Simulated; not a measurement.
Results of a calculation; reference values are marked as such.
Correlation energies from several functionals, in hartree. Species: P4+ [Ne] 3s1; Si3+ [Ne] 3s1; Au+ [Xe] 4f14 5d10; Og [Rn] 5f14 6d10 7s2 7p6; Bi4+ [Xe] 4f14 5d10 6s1. Code: a radial shooting solver on a logarithmic mesh with Libxc functionals. Model: non-relativistic Kohn-Sham, r2SCAN, spin-polarised, spherical densities, point nucleus; meta-GGA in the generalised Kohn-Sham scheme. Every spin shell is full or empty, so the densities are truly spherical. Functionals are evaluated on that one density, not self-consistently.

| functional | P4+ | Si3+ | Au+ | Og | Bi4+ |
|---|---|---|---|---|---|
| PW92 | -0.93646 | -0.90839 | -8.1754 | -12.885 | -8.4693 |
| PZ | -0.93361 | -0.90536 | -8.1816 | -12.907 | -8.4764 |
| Wigner | -0.55014 | -0.54672 | -4.2351 | -6.4050 | -4.2915 |
| LYP | -0.46501 | -0.45491 | -4.2633 | -6.5797 | -4.3756 |
| P86 | -0.46457 | -0.45357 | -5.4081 | -8.7862 | -5.5911 |
| AM05 | -0.84571 | -0.81991 | -7.7044 | -12.235 | -7.9920 |
| OP (B88) | -0.45206 | -0.44275 | -4.1857 | -6.4969 | -4.3043 |
| TPSS | -0.40910 | -0.40244 | -4.8176 | -7.8543 | -4.9799 |
| revTPSS | -0.41822 | -0.41192 | -4.8572 | -7.9088 | -5.0169 |
| r2SCAN | -0.40884 | -0.40157 | -4.8577 | -7.9053 | -5.0049 |
| B95 | -0.49701 | -0.48079 | -5.9672 | -9.8526 | -6.2132 |
| Tao-Mo | -0.36994 | -0.36323 | -4.7121 | -7.7231 | -4.8755 |

Time and hardware: 5 timed runs behind this took 0.12 to 0.38 s of wall time each (median 0.28 s), on one thread (processor not recorded).
